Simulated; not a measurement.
A set of 12 reactions (atomization), with CCSD(T)/CBS values in kJ/mol:

```tsv
reaction	ΔE
`C[N]1[CH2][AlH]1` → Al• + 2 C• + 6 H• + N•	3466.6
`C[O][InH][O]C` → 2 C• + 7 H• + In• + 2 O•	4152.6
`OCNBF` → B• + C• + F• + 5 H• + N• + O•	3965.8
`CC(=N)SBO` → B• + 2 C• + 6 H• + N• + O• + S•	4769.9
`[SiH]S` → 2 H• + S• + Si•	1065.8
`CC=C(C)C` → 5 C• + 10 H•	6076.9
`N#Cc1cscn1` → 4 C• + 2 H• + 2 N• + S•	4307.9
`[CH]1=N[CH2][AlH]1` → Al• + 2 C• + 4 H• + N•	2888.0
`BCCBC` → 2 B• + 3 C• + 10 H•	5662.0
`C[BH][AlH2]` → Al• + B• + C• + 6 H•	2846.4
`[CH3][AlH][CH2][GeH3]` → Al• + 2 C• + Ge• + 9 H•	4220.6
`N=C(O)BN` → B• + C• + 5 H• + 2 N• + O•	3962.4
```

Calculated with an electronic-structure code (gas phase, PBE0-D4/def2-TZVP geometries, no zero-point term in ΔE). CCSD(T)/CBS adds triple-zeta CCSD(T) − MP2 to the extrapolated MP2 energy (def2 sets, frozen cores). Small cases extrapolate CCSD(T) itself. Functionals use def2-TZVPP. B3LYP here is the variant with VWN-RPA as its local correlation; programs differ in this. No spin–orbit coupling; open shells (•) take unrestricted orbitals. Spin–orbit coupling would lower the free atoms: a little for Al, B, C, F, O, S, Si; clearly for Ge; strongly for In. Elements past krypton have def2 core potentials. For Ge, In outer-core shells are correlated without core-valence functions, so the limit isn't a true one: a few kJ/mol of doubt a bond, and 10 to 20 or more in all where bonds break to atoms. Scalar relativity is left out up to krypton. One conformer a species, not always the lowest. Close contacts that the SMILES don't draw, and that count in the energies: Al···N 2.37 Å in `[CH]1=N[CH2][AlH]1`.

Q: Give the mean, mean absolute and largest difference (level minus CCSD(T)/CBS, kJ/mol) for: PBE-D4, B3LYP-D4, ωB97M-V, B2PLYP, r2SCAN, PBE0, HF/def2-TZVPP, MP2/def2-TZVPP, CCSD(T)/def2-TZVPP, HF/def2-QZVPP, MP2/def2-QZVPP, SCS-MP2/def2-QZVPP, HF/CBS(def2), MP2/CBS(def2). (Best estimate.)

A: The calculation gave: 
| level | mean | mean absolute | largest |
| --- | --- | --- | --- |
| PBE-D4 | 101.0 | 103.7 | 296.9 |
| B3LYP-D4 | 12.6 | 23.8 | 44.5 |
| ωB97M-V | 21.3 | 26.2 | 49.4 |
| B2PLYP | -29.9 | 30.0 | -73.4 |
| r2SCAN | 13.8 | 19.1 | 48.6 |
| PBE0 | 6.9 | 30.4 | 91.2 |
| HF/def2-TZVPP | -1093.1 | 1093.1 | -1503.8 |
| MP2/def2-TZVPP | -36.8 | 47.6 | -89.4 |
| CCSD(T)/def2-TZVPP | -101.1 | 101.1 | -141.5 |
| HF/def2-QZVPP | -1088.0 | 1088.0 | -1497.7 |
| MP2/def2-QZVPP | 23.0 | 37.3 | 148.4 |
| SCS-MP2/def2-QZVPP | 15.7 | 21.0 | 78.8 |
| HF/CBS(def2) | -1087.2 | 1087.2 | -1496.8 |
| MP2/CBS(def2) | 64.2 | 66.5 | 206.5 |

The largest T1 diagnostic in the set is 0.018, for Al• (customary mark 0.045).

CCSD(T)/CBS is a level of theory with its own doubt, and the functionals carry their triple-zeta basis error, so these figures describe this set and don't rank the functionals.

Wall times of runs on species here (4 to 15 atoms): PBE-D4/def2-TZVPP single point (12 runs), 1.1 to 3.3 s each on 2 to 4 threads; B3LYP-D4/def2-TZVPP single point (12 runs), 1.3 to 7 s each on 2 to 4 threads; wB97M-V/def2-TZVPP single point (12 runs), 3.6 to 16 s each on 2 to 4 threads; CCSD(T)/def2-QZVPP single point, 27 s on 2 threads; PBE0-D4/def2-TZVP relaxation (12 runs), 6 s to 2.6 min each on 2 to 4 threads; CCSD(T)/def2-TZVPP single point (12 runs), 3.8 s to 14 min each on 2 to 4 threads. They ran on various AMD EPYC and Arm Neoverse processors (where recorded). Some hosts were shared with other jobs. The program was a development build.
